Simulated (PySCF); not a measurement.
## Polarisability and C₆ of Cm⁷⁵⁺ (curium, charge +75)

[Ar] 3d3, high-spin 4F determinant. Calculation: PySCF 2.14, in an even-tempered Gaussian basis (16 s from 25 bohr⁻², ratio 2.5; 10 p from 33 bohr⁻², ratio 2.5; 7 d from 33 bohr⁻², ratio 2.5; 4 f from 120 bohr⁻², ratio 2.7; 3 g from 180 bohr⁻², ratio 2.7); no relativity, point nucleus. Coupled (time-dependent) response in atomic units; α is the mean over directions.

```csv
method,mean α (bohr³),C₆ (like pair),S(−4)
UHF,0.001704,5.239e-05,5.681e-06
PBE0,0.001698,5.205e-05,5.673e-06
```

S(−4) is the Cauchy moment in α(ω) = α(0) + S(−4) ω² + …

Spin-orbit coupling is absent.

α(iu) at PBE0:

```tsv
u (hartree)	α(iu) (bohr³)
0	0.001698
2.00	0.001676
4.00	0.001613
8.00	0.001408
12.0	0.001176
16.0	0.0009726
20.0	0.0008131
30.0	0.0005664
40.0	0.0004419
60.0	0.0003285
100	0.0002420
```

A single London oscillator, α(iu) = α/(1 + u²/ω²), gives C₆ = (3/4) ω α². Matching the computed C₆ needs ω = 4 × 5.205e-05 / (3 × 0.001698²) = 24.1 hartree.

For an ion, C₆ is the dispersion term alone; charge-induced terms of lower order in 1/R come first.

A non-relativistic calculation at this Z misses sizeable relativistic shifts. Spin-orbit coupling is strong in this species (close to jj coupling), so the high-spin LS determinant is a model state, not a physical level.
